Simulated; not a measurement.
Reaction (ligand exchange at the Al–C bond): `O[CH2][Al]([F])[Cl]` + CH₃NH₂ → `C[NH][Al]([F])[Cl]` + CH₃OH

Computed with an electronic-structure code on PBE0-D4/def2-TZVP structures; ΔE is electronic, products minus reactants. CCSD(T)/CBS adds triple-zeta CCSD(T) − MP2 to the extrapolated MP2 energy (def2 sets, frozen cores). This one scheme is used for every species. Functionals use def2-TZVPP. B3LYP here is the variant with VWN-RPA as its local correlation; programs differ in this. HSE06 is defined as in plane-wave codes. One conformer a species, not always the lowest.

```csv
level,ΔE (kJ/mol),difference from CCSD(T)/CBS
LDA (SPW92),-99.2,13.5
PBE-D4,-97.8,14.9
revPBE-D4,-98.3,14.4
BLYP-D4,-104.7,8.0
r2SCAN-D4,-110.0,2.7
PBE0-D4,-104.4,8.3
B3LYP-D4,-109.8,2.9
r2SCANh-D4,-111.1,1.6
r2SCAN0-D4,-112.7,0.0
HSE06-D4,-104.2,8.5
BHLYP-D4,-116.9,-4.2
CAM-B3LYP-D4,-112.7,0.0
ωB97X-V,-109.0,3.7
ωB97M-V,-106.8,5.9
B2PLYP,-113.1,-0.4
PBE-QIDH,-112.3,0.4
PBE,-97.3,15.4
revPBE,-96.8,15.9
BLYP,-103.7,9.0
r2SCAN,-109.8,2.9
PBE0,-104.0,8.7
B3LYP,-109.0,3.7
r2SCANh,-110.9,1.8
BHLYP,-116.4,-3.7
CAM-B3LYP,-112.3,0.4
LC-ωPBE,-108.9,3.8
RPA@PBE/def2-TZVPP,-112.9,-0.2
HF/def2-SVP,-126.1,-13.4
MP2/def2-SVP,-121.8,-9.1
CCSD/def2-SVP,-119.9,-7.2
CCSD(T)/def2-SVP,-118.5,-5.8
MP2/def2-TZVPP,-117.5,-4.8
SCS-MP2/def2-TZVPP,-118.8,-6.1
CCSD/def2-TZVPP,-116.0,-3.3
CCSD(T)/def2-TZVPP,-114.0,-1.3
HF/def2-QZVPP,-125.3,-12.6
MP2/def2-QZVPP,-117.0,-4.3
SCS-MP2/def2-QZVPP,-118.4,-5.7
MP2/CBS(def2),-116.2,-3.5
CCSD/CBS(def2),-114.7,-2.0
CCSD(T)/CBS,-112.7,0
```

Largest T1 diagnostic among the species: 0.011.

At CCSD(T), def2-SVP lies −5.8 kJ/mol from the extrapolated value and def2-TZVPP −1.3 kJ/mol. In def2-TZVPP, CCSD(T) changes the Hartree–Fock value by +10.6 kJ/mol (the triples alone add +2.0 kJ/mol) and MP2 changes it by +7.1 kJ/mol. From BLYP to BHLYP (50 % exact exchange), in def2-TZVPP and without D4, ΔE moves by −12.7 kJ/mol.

CCSD(T)/CBS has its own doubt, a few kJ/mol and more with outer-core shells, so smaller differences from it don't rank the levels.

Wall-clock times of runs on species here (6 to 9 atoms): revPBE-D4/def2-TZVPP single point (4 runs), 0.85 to 3.2 s each on 2 to 4 threads; PBE0-D4/def2-TZVPP single point (4 runs), 1.1 to 4.7 s each on 2 to 4 threads; r2SCANh-D4/def2-TZVPP single point (4 runs), 1.9 to 8.5 s each on 2 to 4 threads; LC-wPBE/def2-TZVPP single point, 4 s on 2 threads; MP2/def2-QZVPP single point (3 runs), 4.9 to 27 s each on 2 to 4 threads; CCSD(T)/def2-QZVPP single point, 87 s on 2 threads. They ran on Arm Neoverse V1 or Arm Neoverse V2 (where recorded). Some hosts were shared with other jobs. The program was a development build.
